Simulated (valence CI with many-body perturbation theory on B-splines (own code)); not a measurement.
**Ra³⁹⁺: E2, M1 decay**

Computed by relativistic CI+MBPT: three valence electrons over a frozen Dirac-Fock core [Kr] 4d10, a basis of 8 s, 8 p, 9 d, 9 f, 6 g, 3 h, 2 i functions for each j, with the one-electron correlation potential Σ1, the two-electron term Σ2, the three-electron term Σ3, Breit, model QED; selected CI, second order for the rest, scaled by the run's own slope (own B-spline code, finite nucleus).

The last digits are not significant, and no measured levels were compared; by estimate large intervals hold to a few tenths of a per cent, small ones and those within an open d or f shell to about a per cent. Core correlation moves these levels by up to 7300 cm⁻¹, and in measured spectra 5 to 20 % of such shifts remained as error; rates that hang on mixing are uncertain with them. Only levels of the ground parity were solved; by the run's estimate the other parity begins above the list, which can be wrong where configurations are misplaced.

Lines 1 to 50 of 120 in falling wavelength, among levels below 55.867 eV, chosen from the decays that carry over 1 % of a level's rate. Wavelengths and rates use the calculated energies. Electric multipoles are in the length gauge, E1 and E2 with the static RPA response of the core. Weak lines are less certain than strong ones. Lines between different terms over intervals too small for the method are left out, as are lines whose strength nearly cancels. Where a level lies close to another of its J and parity, the split of strength between their lines is uncertain.

Levels are named by their leading jj configuration (3d3/2^4 stands for four electrons in 3d with j = 3/2), which in mixed levels can hold well under half, so a name can repeat and another be missing. Letters in brackets count levels of one name in rising energy.

```
λ vac (nm)                       Upper                       Lower  Type   A (s⁻¹)  Branch %
     480.9   (4f5/2^2 4f7/2) J=7/2 [a]   (4f5/2^2 4f7/2) J=9/2 [a]    M1  1.19e+02       5.2
     380.6      (4f5/2^2 4f7/2) J=15/2      (4f5/2^2 4f7/2) J=13/2    M1  2.48e+02     100.0
     357.9      (4f5/2 4f7/2^2) J=15/2  (4f5/2 4f7/2^2) J=13/2 [a]    M1  1.55e+02       1.4
     352.4       (4f5/2 4f7/2^2) J=1/2   (4f5/2 4f7/2^2) J=3/2 [a]    M1  1.87e+02       1.7
     342.6   (4f5/2^2 4f7/2) J=9/2 [b]   (4f5/2^2 4f7/2) J=7/2 [b]    M1  4.39e+02      15.8
     334.5   (4f5/2^2 4f7/2) J=9/2 [a]  (4f5/2^2 4f7/2) J=11/2 [a]    M1  1.97e+02       1.9
     320.0             (4f5/2^3) J=5/2             (4f5/2^3) J=3/2    M1  6.98e+01      98.1
     248.8   (4f5/2^2 4f7/2) J=5/2 [a]             (4f5/2^3) J=5/2    M1  3.55e+02       5.2
     242.9       (4f5/2^2 4f7/2) J=1/2   (4f5/2^2 4f7/2) J=3/2 [a]    M1  4.19e+02       5.3
     241.5      (4f5/2^2 4f7/2) J=13/2  (4f5/2^2 4f7/2) J=11/2 [a]    M1  1.77e+03     100.0
     238.9   (4f5/2^2 4f7/2) J=3/2 [a]             (4f5/2^3) J=5/2    M1  1.99e+02       3.2
     236.8  (4f5/2 4f7/2^2) J=11/2 [b]   (4f5/2 4f7/2^2) J=9/2 [a]    M1  6.98e+02       6.7
     236.6   (4f5/2^2 4f7/2) J=3/2 [b]   (4f5/2^2 4f7/2) J=3/2 [a]    M1  7.89e+02      18.5
     235.8  (4f5/2 4f7/2^2) J=13/2 [b]  (4f5/2 4f7/2^2) J=11/2 [a]    M1  1.22e+02       1.6
     227.8   (4f5/2 4f7/2^2) J=7/2 [d]   (4f5/2 4f7/2^2) J=5/2 [b]    M1  7.43e+02       5.4
     227.7   (4f5/2^2 4f7/2) J=3/2 [b]   (4f5/2^2 4f7/2) J=5/2 [a]    M1  2.06e+02       4.8
     221.5   (4f5/2^2 4f7/2) J=5/2 [b]   (4f5/2^2 4f7/2) J=5/2 [a]    M1  2.21e+02       2.3
     217.1  (4f5/2 4f7/2^2) J=11/2 [a]  (4f5/2^2 4f7/2) J=11/2 [b]    M1  2.46e+02       2.1
     200.6  (4f5/2^2 4f7/2) J=11/2 [b]      (4f5/2^2 4f7/2) J=13/2    M1  2.21e+02      10.9
     199.9   (4f5/2^2 4f7/2) J=9/2 [b]   (4f5/2^2 4f7/2) J=7/2 [a]    M1  7.07e+01       2.5
     194.6   (4f5/2 4f7/2^2) J=3/2 [a]   (4f5/2^2 4f7/2) J=5/2 [b]    M1  8.79e+02       4.7
     186.9      (4f5/2 4f7/2^2) J=17/2      (4f5/2 4f7/2^2) J=15/2    M1  9.75e+02      14.2
     176.2   (4f5/2 4f7/2^2) J=9/2 [a]   (4f5/2^2 4f7/2) J=7/2 [b]    M1  8.05e+02       3.9
     163.0  (4f5/2^2 4f7/2) J=11/2 [b]   (4f5/2^2 4f7/2) J=9/2 [a]    M1  7.52e+02      37.1
     161.5   (4f5/2 4f7/2^2) J=7/2 [a]   (4f5/2^2 4f7/2) J=7/2 [b]    M1  5.66e+02       3.1
     158.1  (4f5/2 4f7/2^2) J=13/2 [a]      (4f5/2^2 4f7/2) J=13/2    M1  2.06e+03       8.7
     156.3   (4f5/2^2 4f7/2) J=7/2 [b]             (4f5/2^3) J=5/2    M1  7.76e+03      94.1
     154.8   (4f5/2 4f7/2^2) J=9/2 [b]   (4f5/2^2 4f7/2) J=9/2 [b]    M1  3.46e+03      21.9
     154.0      (4f5/2 4f7/2^2) J=15/2      (4f5/2^2 4f7/2) J=15/2    M1  4.42e+03      38.6
     151.8   (4f5/2 4f7/2^2) J=7/2 [c]   (4f5/2 4f7/2^2) J=7/2 [b]    M1  1.07e+03       9.6
     149.8   (4f5/2 4f7/2^2) J=5/2 [a]   (4f5/2^2 4f7/2) J=3/2 [b]    M1  1.27e+03       9.5
     147.6   (4f5/2 4f7/2^2) J=7/2 [b]   (4f5/2^2 4f7/2) J=9/2 [b]    M1  3.64e+02       5.3
     144.8   (4f5/2 4f7/2^2) J=7/2 [c]   (4f5/2 4f7/2^2) J=9/2 [b]    M1  6.93e+02       6.2
     143.3  (4f5/2 4f7/2^2) J=11/2 [b]   (4f5/2^2 4f7/2) J=9/2 [b]    M1  1.48e+03      14.2
     141.2   (4f5/2^2 4f7/2) J=9/2 [b]   (4f5/2^2 4f7/2) J=9/2 [a]    M1  1.60e+03      57.4
     140.0   (4f5/2^2 4f7/2) J=5/2 [a]             (4f5/2^3) J=3/2    M1  6.51e+03      94.8
     136.8   (4f5/2^2 4f7/2) J=3/2 [a]             (4f5/2^3) J=3/2    M1  6.10e+03      96.8
     134.5   (4f5/2 4f7/2^2) J=7/2 [d]   (4f5/2 4f7/2^2) J=7/2 [b]    M1  2.26e+03      16.5
     133.2  (4f5/2 4f7/2^2) J=13/2 [b]  (4f5/2 4f7/2^2) J=13/2 [a]    M1  6.73e+02       8.9
     132.3   (4f5/2 4f7/2^2) J=7/2 [b]   (4f5/2^2 4f7/2) J=5/2 [b]    M1  4.75e+03      69.4
     131.6  (4f5/2^2 4f7/2) J=11/2 [a]             (4f5/2^3) J=9/2    M1  1.41e+04     100.0
     128.9   (4f5/2 4f7/2^2) J=9/2 [a]   (4f5/2^2 4f7/2) J=7/2 [a]    M1  4.50e+03      21.6
     126.2  (4f5/2 4f7/2^2) J=11/2 [b]  (4f5/2^2 4f7/2) J=11/2 [b]    M1  6.38e+03      61.2
     123.8             (4f7/2^3) J=9/2  (4f5/2 4f7/2^2) J=11/2 [a]    M1  1.23e+03       5.9
     123.5       (4f5/2 4f7/2^2) J=1/2   (4f5/2^2 4f7/2) J=3/2 [b]    M1  8.49e+03      75.4
     121.9       (4f5/2 4f7/2^2) J=1/2       (4f5/2^2 4f7/2) J=1/2    M1  1.22e+03      10.8
     121.2            (4f7/2^3) J=15/2      (4f5/2 4f7/2^2) J=15/2    M1  7.13e+03      27.3
     120.9   (4f5/2 4f7/2^2) J=7/2 [a]   (4f5/2^2 4f7/2) J=7/2 [a]    M1  4.40e+03      24.4
     119.7             (4f5/2^3) J=5/2             (4f5/2^3) J=9/2    E2  1.35e+00       1.9
     118.9   (4f5/2^2 4f7/2) J=3/2 [b]             (4f5/2^3) J=5/2    M1  2.94e+03      68.9
```

Timing: the run behind this took 2.2 min on one thread of Intel Xeon at 2.3 GHz. The host was shared, so the time is rough.
